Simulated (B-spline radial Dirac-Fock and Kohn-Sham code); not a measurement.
# Ionisation of each subshell: V⁵⁺

System: vanadium as V⁵⁺, configuration [Ne] 3s2 3p6, inside a Watson sphere of charge -5 and radius 2 Å (a model of the Madelung potential; inside it an electron's potential energy is raised by 36.0 eV); nuclear rms radius 3.6002 fm (A = 51).

These are calculated numbers from a radial B-spline solver; the model is relaxed Dirac-Fock hole states (ΔSCF) with Breit and QED corrections and a finite nucleus. No correlation. Energies are counted from the vacuum level.

All terms are in eV, carry their sign (relaxation lowers the binding energy) and add up to the binding energy; ⟨r⟩ is the mean radius of the orbital in the initial state.

```csv
subshell,−ε (Koopmans),relaxation,Gaunt,retardation,QED,binding energy,⟨r⟩ (bohr)
K,5567.2,-30.99,-5.57,0.33,-2.36,5528.6,0.066
L1,704.7,-8.73,-0.32,0.00,-0.22,695.4,0.306
L2,597.7,-10.13,-0.60,0.06,0.04,587.1,0.271
L3,590.5,-9.99,-0.40,0.06,0.02,580.2,0.273
M1,126.9,-1.09,-0.03,0.00,-0.03,125.7,0.905
M2,93.08,-1.10,-0.07,0.01,0.01,91.93,0.943
M3,92.07,-1.07,-0.04,0.01,0.00,90.97,0.949
```

For the deepest level, K (1s), the Breit terms make up -0.095 % of the binding energy, QED -0.043 % and orbital relaxation -0.560 %.

Spin-orbit splittings: 2p 6.91 eV, 3p 0.96 eV.
